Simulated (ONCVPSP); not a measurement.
# Plane-wave convergence, ONCV potential for palladium

Pd, optimised norm-conserving Vanderbilt (ONCV), made with ONCVPSP 4.0.1 (LDA (Perdew-Zunger), scalar-relativistic). Core [Ar] 3d10, reference 4s2 4p6 4d8.5 (charge +1.5). Waves: 4s: rc 1.55 bohr, ncon 3, nbas 8, qcut 7.1 1/bohr, 2 projectors, debl 3 Ha; 4p: rc 1.45 bohr, ncon 4, nbas 8, qcut 7.9 1/bohr, 1 projector; 4d: rc 1.20 bohr, ncon 4, nbas 9, qcut 8.4 1/bohr, 1 projector. Local part: polynomial inside 0.85 bohr (lpopt 3, dvloc0 0 Ha). Core correction: Teter function, fcfact 1.5, rcfact 1.35.

In the s channel the program set the typed energies aside and used -3.800, 0.250 Ha.

Task: For each optimised wave give the share of its norm inside rc, the residual kinetic energy above qcut (Ha) and the cutoffs (Ha) for errors of 10, 1, 0.1 and 0.01 mHa per electron.

Result:

| wave | norm inside rc | residual KE | 10 mHa | 1 mHa | 0.1 mHa | 0.01 mHa |
| --- | --- | --- | --- | --- | --- | --- |
| 4s | 0.953 | 1.3e-05 | 12.2 | 18.2 | 21.8 | 28.6 |
| s projector 2 | 0.052 | 1.8e-05 | 6.0 | 17.3 | 22.0 | 31.8 |
| 4p | 0.867 | 2.4e-05 | 13.3 | 16.4 | 25.4 | 61.5 |
| 4d | 0.427 | 2.1e-04 | 24.1 | 30.9 | 40.4 | 187.0 |

The occupied waves need 31 Ha and 40 Ha for 1 and 0.1 mHa. Note: no bound ghost flagged; GHOST(+) flagged for s at 115.8 eV. Its largest configuration-test error is -310 meV.

The ONCVPSP run behind this took 3 s on one thread (processor not recorded).
